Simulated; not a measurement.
Consider the formal exchange of groups at the Al–C bond: `C=[C](O)[Al]([F])[F]` + `CCO` → `[CH3][Al]([F])[F]` + `C=C(O)CO`.

Isolated molecules relaxed with PBE0-D4/def2-TZVP; ΔE leaves out vibrations. CBS: MP2 limit from def2 TZ/QZ plus the TZ coupled-cluster correction, frozen cores. DFT in def2-TZVPP. One conformer a species, not always the lowest.

`C=[C](O)[Al]([F])[F]`:

Cartesian coordinates in Å:
```
C -0.536 0.415 1.327
C -0.080 -0.348 0.330
O 0.013 -1.699 0.514
Al 0.419 0.529 -1.314
F 0.981 -0.407 -2.544
F 0.301 2.150 -1.518
H -0.836 -0.007 2.283
H -0.616 1.487 1.199
H 0.354 -2.120 -0.278
```

`CCO`:

```xyz
9

C     0.842   -0.333   -0.119
C    -0.627    0.006   -0.247
O    -1.189    0.476    0.961
H     1.229   -0.740   -1.057
H     0.999   -1.072    0.670
H     1.431    0.556    0.123
H    -1.201   -0.887   -0.507
H    -0.779    0.734   -1.057
H    -0.704    1.259    1.233
```

`[CH3][Al]([F])[F]`:

Z-matrix (Å, degrees):
```
C
Al 1 1.926
H 1 1.091 2 111.8
H 1 1.093 2 110.6 3 120.9
H 1 1.093 2 110.6 3 -120.9
F 2 1.644 1 121.5 3 -179.9
F 2 1.644 1 122.4 3 0.1
```

`C=C(O)CO`:

Cartesian coordinates in Å:
```
C -1.405 -0.803 0.496
C -0.417 0.077 0.369
O -0.127 0.978 1.335
C 0.442 0.204 -0.854
O 1.795 0.453 -0.505
H -1.610 -1.501 -0.303
H -2.030 -0.823 1.379
H 0.734 1.360 1.115
H 0.333 -0.678 -1.491
H 0.131 1.081 -1.430
H 2.155 -0.348 -0.111
```

(1) Is it downhill or uphill in electronic energy at CCSD(T)/CBS, and by how much? (An estimate is asked.)

(2) What do these levels give: ωB97X-V, B2PLYP, CCSD/def2-TZVPP, MP2/def2-QZVPP, SCS-MP2/def2-QZVPP, CCSD/CBS(def2)? (An estimate is asked.)

Largest T1 diagnostic among the species: 0.014.

Answers

(1) Computed: Downhill: ΔE = -0.32 eV.

(2) The calculation gave: ωB97X-V -0.33, B2PLYP -0.31, CCSD/def2-TZVPP -0.32, MP2/def2-QZVPP -0.34, SCS-MP2/def2-QZVPP -0.30, CCSD/CBS(def2) -0.31 eV.

In def2-TZVPP, CCSD(T) changes the Hartree–Fock value by −0.05 eV (the triples alone add −0.00 eV) and MP2 changes it by −0.08 eV.

Wall times of runs on species here (7 to 11 atoms): PBE0-D4/def2-TZVPP single point (4 runs), 1.9 to 2.2 s each on 2 to 4 threads; wB97X-V/def2-TZVPP single point (4 runs), 5.5 to 6 s each on 2 to 4 threads; MP2/def2-QZVPP single point (4 runs), 9 to 18 s each on 2 to 4 threads; PBE0-D4/def2-TZVP relaxation (4 runs), 14 to 25 s each on 2 to 4 threads; PBE0-D4/def2-TZVP vibrational analysis (2 runs), 55 to 63 s each on 2 threads; CCSD(T)/def2-TZVPP single point (4 runs), 30 s to 2.1 min each on 2 to 4 threads. The processor was Arm Neoverse V2 (where recorded). Some hosts were shared with other jobs. The program was a development build.
